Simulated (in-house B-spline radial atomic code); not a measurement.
Orbital energies and mean radii along the 9-electron series, configuration 1s2 2s2 2p1/2(2) 2p3/2(3). The effective charge is n√(-2ε), a non-relativistic measure. Computed with a radial B-spline atomic code at the basis-set limit: Dirac-Hartree-Fock, jj configuration that fills j = l - 1/2 first, finite nuclei.

```
  ion    Z  energy of 2s1/2 (Eh)  mean radius of 2s1/2 (bohr)  energy of 1s1/2 (Eh)  mean radius of 1s1/2 (bohr)  energy of 2p1/2 (Eh)  mean radius of 2p1/2 (bohr)  energy of 2p3/2 (Eh)  mean radius of 2p3/2 (bohr)  effective charge of 2s1/2
Cf89+   98              -1312.89                     0.050305              -5376.41                     0.012382              -1287.81                     0.040281              -1086.24                     0.050813                     102.48
Es90+   99                     ?                            ?                     ?                            ?                     ?                            ?                     ?                            ?                          ?
Fm91+  100              -1384.77                     0.048666               -5650.6                     0.011987               -1358.9                     0.038825              -1135.25                     0.049651                     105.25
Md92+  101                     ?                            ?                     ?                            ?                     ?                            ?                     ?                            ?                          ?
No93+  102              -1460.04                     0.047072              -5936.23                     0.011602              -1433.41                     0.037405              -1185.43                     0.048535                     108.08
Lr94+  103              -1498.97                     0.046293              -6083.32                     0.011414              -1472.02                     0.036709              -1210.96                     0.047993                     109.51
Rf95+  104              -1538.87                     0.045523              -6233.68                     0.011227              -1511.59                      0.03602              -1236.79                     0.047461                     110.95
Db96+  105              -1579.73                     0.044762              -6387.24                     0.011043              -1552.14                     0.035338              -1262.91                      0.04694                     112.42
Sg97+  106              -1621.59                     0.044011              -6544.07                     0.010861              -1593.73                     0.034664              -1289.34                     0.046427                      113.9
Bh98+  107                     ?                            ?                     ?                            ?                     ?                            ?                     ?                            ?                          ?
Hs99+  108              -1708.47                     0.042537              -6868.15                     0.010502              -1680.17                     0.033335              -1343.08                     0.045431                     116.91
```

**Question.** Fill in the row of Es90+.

**Answer.** energy of 2s1/2 (Eh): -1348.43; mean radius of 2s1/2 (bohr): 0.049479; energy of 1s1/2 (Eh): -5512.17; mean radius of 1s1/2 (bohr): 0.012183; energy of 2p1/2 (Eh): -1322.94; mean radius of 2p1/2 (bohr): 0.039548; energy of 2p3/2 (Eh): -1110.6; mean radius of 2p3/2 (bohr): 0.050226; effective charge of 2s1/2: 103.86.

**Question.** Fill in the row of Md92+.

**Answer.** energy of 2s1/2 (Eh): -1421.97; mean radius of 2s1/2 (bohr): 0.047863; energy of 1s1/2 (Eh): -5791.96; mean radius of 1s1/2 (bohr): 0.011793; energy of 2p1/2 (Eh): -1395.71; mean radius of 2p1/2 (bohr): 0.038111; energy of 2p3/2 (Eh): -1160.2; mean radius of 2p3/2 (bohr): 0.049088; effective charge of 2s1/2: 106.66.

**Question.** Fill in the row of Bh98+.

**Answer.** energy of 2s1/2 (Eh): -1664.49; mean radius of 2s1/2 (bohr): 0.04327; energy of 1s1/2 (Eh): -6704.31; mean radius of 1s1/2 (bohr): 0.01068; energy of 2p1/2 (Eh): -1636.39; mean radius of 2p1/2 (bohr): 0.033996; energy of 2p3/2 (Eh): -1316.06; mean radius of 2p3/2 (bohr): 0.045925; effective charge of 2s1/2: 115.39.

**Question.** How does the screening of 2s1/2 change?

**Answer.** Z less the effective charge goes from -4.48 at Z = 98 to -8.91 at Z = 108.

Run times: 11 timed runs behind this took 0.12 to 0.19 s of wall time each (median 0.18 s), on one thread (processor not recorded).
